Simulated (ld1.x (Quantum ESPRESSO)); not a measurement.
Ga PAW: all-electron and pseudo phase curves

- Element: Ga (Z = 31)
- Generator: ld1.x (Quantum ESPRESSO) 7.5
- Type: PAW
- Functional: PBE
- Relativity: non-relativistic
- Frozen core: [Ar] 3d10
- Valence charge: 3
- Reference configuration: 4s2 4p1
- Partial waves: 4s (bound): rcut 1.40, rcutus 1.60 bohr; 4s channel at 2.95 Ry: rcut 1.40, rcutus 1.60 bohr; 4p (bound): rcut 2.55, rcutus 3.05 bohr; 4p channel at 0.25 Ry: rcut 2.55, rcutus 3.05 bohr; 4d channel at -0.2 Ry: rcut 2.50, rcutus 3.10 bohr
- Local potential: all-electron potential smoothed inside 2.55 bohr (lloc = -2)
- Core correction: a·sin(br)/r model core inside 1.05 bohr
- Augmentation charge: PSQ, inside the norm-conserving radii

The phase is arctan(r·u′/u) with u = r·R(r), unwrapped; energies in Ry, scanned from -3 to 5 Ry. A pole is an energy at which the radial function vanishes at the test radius. The pseudo phase is shifted by a multiple of π to meet the all-electron one at the reference energy, and phase errors are pseudo minus all-electron; the curves can meet again beyond the range given. Levels narrower than the energy grid can be missing from the lists of poles. n/a: not evaluated, since a narrow level or a reset projector energy made the automatic matching unsafe.

```json
{"channel": "s", "radius (bohr)": "3.35", "reference energy (Ry)": "-0.64", "poles, all-electron": "-0.28, 3.80", "poles, pseudo": "-0.28, 3.80", "unbroken range about the reference energy with phases within 0.05 rad": "the whole range", "phase error 1 Ry above the reference energy (rad)": "+0.000"}
{"channel": "p", "radius (bohr)": "3.35", "reference energy (Ry)": "-0.19", "poles, all-electron": "0.49, 4.62", "poles, pseudo": "0.49, 4.32", "unbroken range about the reference energy with phases within 0.05 rad": "below 2.1", "phase error 1 Ry above the reference energy (rad)": "-0.000"}
{"channel": "d", "radius (bohr)": "3.35", "reference energy (Ry)": "-0.20", "poles, all-electron": "1.88", "poles, pseudo": "1.79", "unbroken range about the reference energy with phases within 0.05 rad": "n/a", "phase error 1 Ry above the reference energy (rad)": "n/a"}
```

Phases in the d channel:

```json
{"E (Ry)": "-3.00", "all-electron": "1.401", "pseudo": "-1.738"}
{"E (Ry)": "-2.52", "all-electron": "1.387", "pseudo": "-1.753"}
{"E (Ry)": "-2.04", "all-electron": "1.366", "pseudo": "-1.771"}
{"E (Ry)": "-1.56", "all-electron": "1.322", "pseudo": "-1.796"}
{"E (Ry)": "-1.08", "all-electron": "-1.829", "pseudo": "-1.834"}
{"E (Ry)": "-0.60", "all-electron": "-1.897", "pseudo": "-1.898"}
{"E (Ry)": "-0.12", "all-electron": "-2.035", "pseudo": "-2.035"}
{"E (Ry)": "0.36", "all-electron": "-2.515", "pseudo": "-2.531"}
{"E (Ry)": "0.84", "all-electron": "-4.047", "pseudo": "-4.101"}
{"E (Ry)": "1.32", "all-electron": "-4.541", "pseudo": "-4.567"}
{"E (Ry)": "1.80", "all-electron": "-4.695", "pseudo": "-4.716"}
{"E (Ry)": "2.28", "all-electron": "-4.791", "pseudo": "-4.814"}
{"E (Ry)": "2.76", "all-electron": "-4.892", "pseudo": "-4.928"}
{"E (Ry)": "3.24", "all-electron": "-5.090", "pseudo": "-5.185"}
{"E (Ry)": "3.72", "all-electron": "-6.052", "pseudo": "-6.522"}
{"E (Ry)": "4.20", "all-electron": "-7.420", "pseudo": "-7.498"}
{"E (Ry)": "4.68", "all-electron": "-7.667", "pseudo": "-7.691"}
```

Run time: the calculation behind this needed 0.99 s (wall time) on one thread (processor not recorded).
